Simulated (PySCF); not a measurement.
**AtF, PBE0: how much the basis matters**

PySCF, UKS reference; singlet, unpaired electrons none; De to At + F without counterpoise correction.

| basis | relativity | functions | Re (Å) | ωe (cm⁻¹) | De (eV) | μ (D) |
| --- | --- | --- | --- | --- | --- | --- |
| cc-pVDZ-PP/cc-pVDZ | scalar-relativistic core potentials | 37 | 2.043 | 586 | 2.45 | -2.81 |
| def2-SVP | scalar-relativistic core potentials | 40 | 2.037 | 590 | 2.53 | -2.80 |
| aug-cc-pVDZ-PP/aug-cc-pVDZ | scalar-relativistic core potentials | 55 | 2.030 | 588 | 2.74 | -2.59 |
| def2-SVPD | scalar-relativistic core potentials | 58 | 2.042 | 585 | 2.73 | -2.72 |
| cc-pVTZ-PP/cc-pVTZ | scalar-relativistic core potentials | 69 | 2.008 | 598 | 2.75 | -2.47 |
| def2-TZVPP | scalar-relativistic core potentials | 81 | 1.999 | 592 | 2.80 | -2.56 |

(1) How does each smaller set differ from the one with most functions, def2-TZVPP?

A positive dipole means At(−)F(+). Spin–orbit coupling is left out, which matters for elements this heavy, above all for dissociation energies.

## Answers

(1) cc-pVDZ-PP/cc-pVDZ: +4.4 pm, -1.0 % in ωe, -0.35 eV in De; def2-SVP: +3.8 pm, -0.3 % in ωe, -0.27 eV in De; aug-cc-pVDZ-PP/aug-cc-pVDZ: +3.1 pm, -0.7 % in ωe, -0.06 eV in De; def2-SVPD: +4.3 pm, -1.2 % in ωe, -0.07 eV in De; cc-pVTZ-PP/cc-pVTZ: +0.9 pm, +1.0 % in ωe, -0.05 eV in De. All at PBE0; the set with most functions is neither the basis-set limit nor always the best.
